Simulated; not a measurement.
`CNB[SiH2]C` at its PBE0-D4/def2-TZVP geometry, where that method's forces vanish. Total charge 0; spin multiplicity 1.

| atom | x (Å) | y (Å) | z (Å) |
| --- | --- | --- | --- |
| C1 | -1.963 | -0.876 | 1.554 |
| N2 | -0.861 | -0.433 | 0.728 |
| B3 | -0.881 | 0.578 | -0.219 |
| Si4 | 0.785 | 1.030 | -1.259 |
| C5 | 2.253 | -0.054 | -0.787 |
| H6 | -2.845 | -0.283 | 1.314 |
| H7 | -2.195 | -1.931 | 1.377 |
| H8 | -1.739 | -0.751 | 2.618 |
| H9 | -0.006 | -0.943 | 0.894 |
| H10 | -1.923 | 1.155 | -0.381 |
| H11 | 0.537 | 0.888 | -2.726 |
| H12 | 1.159 | 2.461 | -1.043 |
| H13 | 2.038 | -1.110 | -0.976 |
| H14 | 3.142 | 0.210 | -1.364 |
| H15 | 2.500 | 0.059 | 0.272 |

Question: For each bond, give half the difference of the two atoms' forces along it (eV/Å; positive pushes the atoms apart) under PBE-D4, r2SCAN-D4, B3LYP-D4, ωB97M-V in def2-TZVPP. (Estimate.)

Answer: The calculation gave: 
```json
{"bond": "C1–N2", "length (Å)": "1.447", "PBE-D4": "0.06", "r2SCAN-D4": "0.19", "B3LYP-D4": "0.27", "ωB97M-V": "0.30"}
{"bond": "C1–H6", "length (Å)": "1.089", "PBE-D4": "0.10", "r2SCAN-D4": "-0.06", "B3LYP-D4": "-0.08", "ωB97M-V": "-0.10"}
{"bond": "C1–H7", "length (Å)": "1.094", "PBE-D4": "0.09", "r2SCAN-D4": "-0.06", "B3LYP-D4": "-0.08", "ωB97M-V": "-0.12"}
{"bond": "C1–H8", "length (Å)": "1.094", "PBE-D4": "0.09", "r2SCAN-D4": "-0.05", "B3LYP-D4": "-0.08", "ωB97M-V": "-0.12"}
{"bond": "N2–B3", "length (Å)": "1.385", "PBE-D4": "0.14", "r2SCAN-D4": "0.09", "B3LYP-D4": "0.03", "ωB97M-V": "0.04"}
{"bond": "N2–H9", "length (Å)": "1.010", "PBE-D4": "0.23", "r2SCAN-D4": "-0.02", "B3LYP-D4": "-0.07", "ωB97M-V": "-0.12"}
{"bond": "B3–Si4", "length (Å)": "2.015", "PBE-D4": "-0.21", "r2SCAN-D4": "-0.07", "B3LYP-D4": "0.00", "ωB97M-V": "0.02"}
{"bond": "B3–H10", "length (Å)": "1.202", "PBE-D4": "0.03", "r2SCAN-D4": "-0.05", "B3LYP-D4": "-0.12", "ωB97M-V": "-0.12"}
{"bond": "Si4–C5", "length (Å)": "1.885", "PBE-D4": "0.03", "r2SCAN-D4": "0.02", "B3LYP-D4": "0.14", "ωB97M-V": "0.07"}
{"bond": "Si4–H11", "length (Å)": "1.495", "PBE-D4": "0.10", "r2SCAN-D4": "-0.01", "B3LYP-D4": "-0.09", "ωB97M-V": "-0.12"}
{"bond": "Si4–H12", "length (Å)": "1.495", "PBE-D4": "0.10", "r2SCAN-D4": "-0.01", "B3LYP-D4": "-0.09", "ωB97M-V": "-0.12"}
{"bond": "C5–H13", "length (Å)": "1.094", "PBE-D4": "0.11", "r2SCAN-D4": "-0.01", "B3LYP-D4": "-0.04", "ωB97M-V": "-0.04"}
{"bond": "C5–H14", "length (Å)": "1.092", "PBE-D4": "0.11", "r2SCAN-D4": "-0.01", "B3LYP-D4": "-0.05", "ωB97M-V": "-0.05"}
{"bond": "C5–H15", "length (Å)": "1.094", "PBE-D4": "0.11", "r2SCAN-D4": "-0.01", "B3LYP-D4": "-0.04", "ωB97M-V": "-0.04"}
```

B3LYP here is the variant with VWN-RPA as its local correlation; programs differ in this.

All numbers were calculated with an electronic-structure code.

Wall times of runs on this molecule (15 atoms): PBE-D4/def2-TZVPP single point, 2.5 s; PBE0-D4/def2-TZVPP single point, 2.7 s; B3LYP-D4/def2-TZVPP single point, 4.5 s; B97M-V/def2-TZVPP single point, 6.5 s; PBE0-D4/def2-TZVP relaxation, 21 s; PBE0-D4/def2-TZVP vibrational analysis, 2.9 min. They ran on 4 threads of Intel Xeon Platinum 8581C. The hosts were shared, so the times are rough. The program was a development build.
